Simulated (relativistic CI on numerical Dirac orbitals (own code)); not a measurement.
**One change at a time: Fr⁵⁰⁺**

Base calculation: Dirac-Coulomb-Breit CI, separate exchange-only KLI orbitals for each configuration, QED by a radiative potential, unscaled Slater integrals.

Configuration list (outside the closed core [Ar] 3d10): 4s²4p⁶4d, 4s²4p⁶4f, 4s²4p⁵4d², 4s²4p⁵4d4f, 4s4p⁶4d², 4s4p⁶4d4f, 4s²4p⁶5s, 4s²4p⁶5p, 4p⁶4d³, 4p⁵4d⁴, 4p⁵4d³4f, 4s4p⁶4f², 4s4p⁵4f³, 4p⁶4f³. Double excitations out of closed p, d and f shells are left out; levels of such configurations are missing from the list, as are those of other unlisted configurations, and high levels can miss mixing partners.

The lowest level and the first level of each name with at least 55 % of one term (blank where a level has no safe partner in the second run):

| Level | Base (eV) | Shift (eV) |
| --- | --- | --- |
| 4s²4p⁶4d ²D3/2 | 0.000 | 0.000 |
| 4s²4p⁶4d ²D5/2 | 45.460 | +0.036 |
| 4s²4p⁵4d² ⁴D°1/2 | 202.271 | -2.062 |
| 4s²4p⁵4d² ⁴G°9/2 | 246.265 | -1.606 |
| 4s²4p⁵4d² ²H°11/2 | 252.008 | -1.529 |
| 4s²4p⁵4d² ²G°9/2 | 262.384 | -1.913 |
| 4s²4p⁵4d² ²P°1/2 | 286.127 | -1.899 |
| 4s²4p⁵4d² ⁴G°11/2 | 291.589 | -1.511 |
| 4s²4p⁶4f ²F°5/2 | 310.331 | -15.457 |
| 4s²4p⁵4d4f ⁴G5/2 | 480.769 | -1.940 |
| 4s²4p⁵4d4f ⁴D1/2 | 493.514 | -1.604 |

At this charge energies of transitions that change n are usually good to better than 1 %, and those within a shell (Δn = 0) to a few per cent.

Q: One thing was changed in a second run, which moved the levels as shown. Which?
A. Breit term removed
B. QED terms removed
C. configuration mixing switched off
D. only the first 3 configurations

A: C. Configuration mixing switched off. Without mixing, levels that were pushed by configurations of the same parity and J return to their single-configuration places.

LS names give the leading component of a level, which can be under half, so a name can repeat, a term be missing and a line seem to break the LS rules.

Run times: two timed runs behind this took 1.1 s of wall time each, on one thread of Intel Xeon 6975P-C (Granite Rapids). The hosts were shared, so the times are rough.
